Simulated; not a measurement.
Lr V, 99 electrons, occupied as [Xe] 4f14 5d10 5f13 6s1 6p6 7s1 (not the ground configuration). Calculated with a radial shooting solver on a logarithmic mesh with Libxc functionals: scalar-relativistic Kohn-Sham, exchange-only r2SCAN, spin-polarised, spherical densities, finite nucleus; open shells are filled with parallel spins first (spin-orbit coupling, left out, can overturn this in heavy ions); meta-GGA in the generalised Kohn-Sham scheme; Fermi nuclear charge, rms radius 5.95 fm (estimated from 0.836 A^(1/3) + 0.57 fm).

X-ray form factor f0, the Fourier transform of the density (f0(0) = 99):

sin(theta)/lambda (1/angstrom)  f0 (electrons)
0.05                                    98.129
0.1                                     95.687
0.15                                    92.094
0.2                                     87.824
0.25                                    83.264
0.3                                     78.684
0.4                                     70.081
0.5                                     62.682
0.6                                     56.542
0.8                                     47.183
1                                       40.432
1.25                                    34.166
1.5                                     29.191
2                                       21.384

Time and hardware: the run behind this took 0.33 s (wall time) on one thread (processor not recorded).
